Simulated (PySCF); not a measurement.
How does the HOMO energy change from HF/def2-SVPD to wB97X-D/def2-SVPD?

PySCF (TDDFT excitations, density fitting), isolated neutral molecules in closed-shell states, PBE0-D3(BJ)/def2-SVP geometries kept fixed through all settings. HF: 100 % exact exchange; wB97X-D: range-separated exact exchange.

HOMO energy (eV):

```tsv
molecule	HF/def2-SVPD	wB97X-D/def2-SVPD
CC(C)CN	-10.54	-8.80
CC[C@@H](C)N	-10.55	?
CCCCOCC	-11.29	-9.26
CCCOCCC	-11.17	-9.19
CCNCC	-9.90	-8.26
CCCCCCO	-11.77	-9.77
CC(C)OC(C)C	-11.11	-9.12
```

Task: Predict the missing value of `CC[C@@H](C)N` from the other molecules.

Result: The functional change moves the other 6 molecules by +1.90 eV on average (standard deviation 0.16), which puts `CC[C@@H](C)N` at -10.55 + 1.90 = -8.65 eV. A straight line through the pairs, y = 0.767x − 0.66, gives -8.75 eV. The run gave -8.82 eV: the mean change misses by 0.17, the line by 0.07 eV.

Task: Which of the two rules would one have trusted beforehand?

Result: Leaving out each listed molecule in turn and predicting it from the rest, the mean change misses by 0.165 eV on average and the line by 0.076; so the fitted line, and for `CC[C@@H](C)N` it was the closer one.

Task: Is the change the same for all, and does it alter the order of the molecules?

Result: Among the 6 molecules with both values given it runs from +1.64 eV for `CCNCC` to +2.03 eV for `CCCCOCC`; `CC[C@@H](C)N` moves by +1.73 eV, inside this range. The change is of one sign for all of them. No pair among the 6 changes order.

The figures describe these molecules alone; neither level is taken as the truth.

Wall time of the runs with 16 to 21 atoms in the input: TDDFT HF/def2-SVPD (7 runs), 8.1 s to 2.3 min each; TDDFT wB97X-D/def2-SVPD (7 runs), 36 s to 4.8 min each. They ran on one thread (processor not recorded). This isn't a like-for-like benchmark.
